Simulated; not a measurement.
Reactions of H4HfOS3 (`[OH][Hf]([SH])([SH])[SH]`).

Isolated molecules relaxed with PBE0-D4/def2-TZVP; ΔE leaves out vibrations. CCSD(T)/CBS adds triple-zeta CCSD(T) − MP2 to the extrapolated MP2 energy (def2 sets, frozen cores). Functionals use def2-TZVPP. Elements past krypton have def2 core potentials. For Hf outer-core shells are correlated without core-valence functions, which leaves a few kJ/mol of doubt a bond. One conformer a species, not always the lowest.

```json
{"reaction": "`[OH][Hf]([SH])([SH])[SH]` + `C=C1C=C1O` → `[OH][Hf]([OH])([SH])[SH]` + `C=C1C=C1S`", "B2PLYP (kJ/mol)": "-76", "ωB97X-V (kJ/mol)": "-74", "CCSD/CBS(def2) (kJ/mol)": "-78", "PBE0-D4 (kJ/mol)": "-65", "CCSD(T)/CBS(def2) (kJ/mol)": "-76"}
{"reaction": "`[OH][Hf]([SH])([SH])[SH]` + `FB(S)O[SiH3]` → `[F][Hf]([SH])([SH])[SH]` + `OB(S)O[SiH3]`", "B2PLYP (kJ/mol)": "-19", "ωB97X-V (kJ/mol)": "-19", "CCSD/CBS(def2) (kJ/mol)": "-16", "PBE0-D4 (kJ/mol)": "-22", "CCSD(T)/CBS(def2) (kJ/mol)": "-17"}
{"reaction": "`[OH][Hf]([SH])([SH])[SH]` + `FCS` → `[SH][Hf]([SH])([SH])[SH]` + `OCF`", "B2PLYP (kJ/mol)": "50", "ωB97X-V (kJ/mol)": "54", "CCSD/CBS(def2) (kJ/mol)": "52", "PBE0-D4 (kJ/mol)": "42", "CCSD(T)/CBS(def2) (kJ/mol)": "49"}
{"reaction": "`[OH][Hf]([SH])([SH])[SH]` + `C=COCCCl` → `[SH][Hf]([SH])([SH])[Cl]` + `C=COCCO`", "B2PLYP (kJ/mol)": "-4", "ωB97X-V (kJ/mol)": "-2", "CCSD/CBS(def2) (kJ/mol)": "-1", "PBE0-D4 (kJ/mol)": "-9", "CCSD(T)/CBS(def2) (kJ/mol)": "-3"}
```

Largest T1 diagnostic: 0.017, for `[SH][Hf]([SH])([SH])[SH]`.

Wall-clock times of runs on species here (6 to 14 atoms): PBE0-D4/def2-TZVPP single point (13 runs), 0.9 to 10 s each on 2 to 4 threads, plus one NVIDIA H100 GPU for 3 of the runs; PBE0-D4/def2-TZVP vibrational analysis (11 runs), 24 s to 4.3 min each on 2 to 4 threads, plus one NVIDIA H100 GPU for one of the runs. They ran on various AMD EPYC and Arm Neoverse processors (where recorded). Some hosts and some GPUs were shared with other jobs. The program was a development build.
